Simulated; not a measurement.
Species: neutral darmstadtium. Configuration: [Rn] 5f14 6d9 7s1 (a chosen configuration; the ground configuration is not known). All-electron calculation, Dirac Kohn-Sham, LDA (Slater exchange, Perdew-Wang correlation), spin-unpolarised, spherical densities, finite nucleus; open shells are shared between the two j in proportion to 2j + 1; Fermi nuclear charge, rms radius 6.05 fm (estimated from 0.836 A^(1/3) + 0.57 fm). Program: a radial shooting solver on a logarithmic mesh with Libxc functionals.

X-ray form factor f0, the Fourier transform of the density (f0(0) = 110):

| sin(theta)/lambda (1/angstrom) | f0 (electrons) |
|---|---|
| 0.05 | 108.576 |
| 0.1 | 104.818 |
| 0.15 | 99.796 |
| 0.2 | 94.404 |
| 0.25 | 89.125 |
| 0.3 | 84.150 |
| 0.4 | 75.252 |
| 0.5 | 67.669 |
| 0.6 | 61.226 |
| 0.8 | 51.100 |
| 1 | 43.738 |
| 1.25 | 37.084 |
| 1.5 | 32.059 |
| 2 | 24.251 |

Timing: the calculation behind this took 0.25 s of wall time on one thread (processor not recorded).
